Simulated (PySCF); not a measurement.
NO, charge -1, triplet, at a GFN2-xTB geometry (a state made from the parent by changing its charge; the spin is typed, not shown lowest) (in this run its highest filled SCF level lies above zero, so its values depend strongly on the basis, on diffuse functions most of all). Base run: B3LYP/aug-cc-pVDZ in PySCF.

PySCF was given this input:
```python
from pyscf import gto, scf, dft

mol = gto.M(
    atom='''
N    -0.000000   -0.000000   -0.690493
O     0.000000    0.000000    0.604181
''',
    basis='aug-cc-pvdz',
    charge=-1,
    spin=2,
    verbose=4,
)

mf = dft.UKS(mol)
mf.xc = 'b3lyp'
mf.kernel()
mf.analyze()
```

Each row names what was changed in the base input (with any setting that the change needs).

```csv
change,ΔE vs base (µEh),SCF cycles,<S^2>,outcome
base,0.0,10,2.013,converged
init_guess = vsap,0.0,11,2.013,converged
init_guess = atom,0.0,10,2.013,converged
conv_tol = 1e-6,0.0,8,2.013,converged
diis = off; damp = 0.3 (with mf.diis_start_cycle = 200; with mf.max_cycle = 150),-,150,-,not converged
conv_tol_grad = 1e-3,0.0,10,2.013,converged
diis = off; damp = 0.6 (with mf.diis_start_cycle = 200; with mf.max_cycle = 150),0.0,25,2.013,converged
solver = newton,0.0,-,2.013,converged
diis_space = 4,0.0,13,2.013,converged
level_shift = 0.5 (with mf.max_cycle = 100),0.0,25,2.013,converged
conv_tol = 1e-7,0.0,8,2.013,converged
init_guess = sap,0.0,11,2.013,converged
diis_space = 2,0.0,26,2.013,converged
```

Open shells are given as the SCF converged; they aren't shown to be the lowest states, and a large step between rows can be another state.
